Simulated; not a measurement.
Reactions of CBCl$_{2}$N (`N#CB(Cl)Cl`).

Gas-phase electronic energies from the program, PBE0-D4/def2-TZVP geometries. CCSD(T)/CBS adds triple-zeta CCSD(T) − MP2 to the extrapolated MP2 energy (def2 sets, frozen cores). This one scheme is used for every species. Each species was taken in one conformer, which may not be the lowest.

**Question.** Order these by ΔE at CCSD(T)/CBS, lowest first. (Estimate.)
A. `N#CB(Cl)Cl` + `N#C[SiH](C#N)C#N` → `N#C[Si](C#N)(C#N)C#N` + `ClBCl`
B. `N#CB(Cl)Cl` + NH₃ → `NB(Cl)Cl` + `C#N`
C. `N#CB(Cl)Cl` + ethanol → `CCOB(Cl)Cl` + `C#N`
D. `N#CB(Cl)Cl` + `OC(O)O` → `N#COC(O)O` + `ClBCl`
E. `N#CB(Cl)Cl` + `ClBCl` → `ClB(Cl)B(Cl)Cl` + `C#N`
F. `N#CB(Cl)Cl` + `C[Si](O)(S)Cl` → `SB(Cl)Cl` + `C[Si](O)(Cl)C#N`

**Answer.** C (-109.7 kJ/mol), B (-92.5 kJ/mol), F (-14.1 kJ/mol), A (+23.0 kJ/mol), E (+41.6 kJ/mol), D (+119.0 kJ/mol).

Largest T1 diagnostic: 0.015, for `N#C[Si](C#N)(C#N)C#N`.

Wall times of runs on species here: PBE0-D4/def2-TZVP vibrational analysis (12 runs), 3.6 s to 2.1 min each. They ran on 2 to 4 threads of various AMD EPYC and Arm Neoverse processors (where recorded), plus one NVIDIA H100 GPU for one of the runs. Some shared hosts and GPUs; development build.
